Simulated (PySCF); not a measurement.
A mixed set of molecules. Computed, not measured: PySCF, TDDFT CAM-B3LYP/def2-SVPD, vertical, gas phase, core orbitals frozen in the response. Geometries: PBE0-D3(BJ)/def2-SVP; one conformer of each isolated species. Triplets are in the Tamm–Dancoff approximation. Relativistic effects are left out although some hold elements past zinc. Ions are computed without counter-ions or solvent.

Question: Rank by computed HOMO energy, lowest first.
A. `C/C=C(\C)[C@H](C)CCl`
B. `N#Cc1[nH]c[nH+]c1F`
C. `FC(F)(F)SC([SiH3])([SiH3])[SiH3]`
D. `[AsH2]C[C@@H](C=C)[AsH2]`
E. `C=[CH][Be][CH3]`
F. `C#[C][GeH2][CH]=O`
G. `C=C(O[SiH3])c1ccccn1`
H. `C#CCCF`

Answer: B (-14.25 eV), H (-9.42 eV), E (-9.11 eV), C (-8.76 eV), F (-8.60 eV), A (-8.25 eV), D (-8.01 eV), G (-7.83 eV).

```tsv
SMILES	HOMO (eV)	gap (eV)	T1 (eV)	LUMO (eV)	first f ≥ 0.01 (nm)	S1 (eV)	S1 mainly
N#Cc1[nH]c[nH+]c1F	-14.25	8.61	–	-5.64	214	5.79	H→L (95%)
C#CCCF	-9.42	10.70	5.35	1.29	162	6.51	H→L+1 (54%)
C=[CH][Be][CH3]	-9.11	9.35	3.98	0.23	190	5.83	H-1→L (88%)
FC(F)(F)SC([SiH3])([SiH3])[SiH3]	-8.76	9.17	4.90	0.41	169	5.39	H→L (78%)
C#[C][GeH2][CH]=O	-8.60	7.99	2.68	-0.61	201	3.32	H→L (92%)
C/C=C(\C)[C@H](C)CCl	-8.25	9.36	4.22	1.11	189	6.55	H→L (89%)
C=C[C@@H]([AsH2])C[AsH2]	-8.01	8.67	4.16	0.66	210	5.90	H→L (89%)
C=C(O[SiH3])c1ccccn1	-7.83	7.58	3.24	-0.24	254	4.79	H-1→L (94%)
```

H and L stand for HOMO and LUMO; a dash means that no computed state gives the value.

- `N#Cc1[nH]c[nH+]c1F`: Löwdin shares by element: HOMO carbon 48% or more, nitrogen 21% or more (atoms not listed hold the other 31%); LUMO carbon 42% or more, nitrogen 36% or more (atoms not listed hold the other 22%).
- `C#CCCF`: Löwdin shares by element: HOMO carbon 89% or more, hydrogen 4% or more; LUMO carbon 68% (atoms not listed hold the other 31%).
- `C=[CH][Be][CH3]`: Löwdin shares by element: HOMO carbon 83% or more, hydrogen 9% or more; LUMO carbon 55%, beryllium 35%.
- `FC(F)(F)SC([SiH3])([SiH3])[SiH3]`: Löwdin shares by element: HOMO sulfur 57%, carbon 21%, silicon 6% or more (atoms not listed hold the other 15%); LUMO sulfur 26%, silicon 19% or more, carbon 11% or more (atoms not listed hold the other 44%).
- `C#[C][GeH2][CH]=O`: Löwdin shares by element: HOMO oxygen 44%, carbon 21% or more, germanium 12%, hydrogen 9% or more; LUMO carbon 38% or more, oxygen 30%, germanium 16%, hydrogen 6% or more.
- `C/C=C(\C)[C@H](C)CCl`: Löwdin shares by element: HOMO carbon 76% or more (atoms not listed hold the other 24%); LUMO carbon 33% or more, chlorine 13% (atoms not listed hold the other 54%).
- `C=C[C@@H]([AsH2])C[AsH2]`: Löwdin shares by element: HOMO arsenic 54%, carbon 20% or more (atoms not listed hold the other 26%); LUMO carbon 42% or more, arsenic 20% or more (atoms not listed hold the other 38%).
- `C=C(O[SiH3])c1ccccn1`: Löwdin shares by element: HOMO carbon 58% or more, oxygen 9% (atoms not listed hold the other 32%); LUMO carbon 42% or more, nitrogen 14% (atoms not listed hold the other 44%).

Cost: 8 timed runs behind this (TDDFT CAM-B3LYP/def2-SVPD; inputs of 9 to 21 atoms) took 26 s to 17 min of wall time each (median 3.3 min), on one thread of various Arm Neoverse and Intel Xeon processors (where recorded). Some hosts were shared with other jobs, which can slow a run.
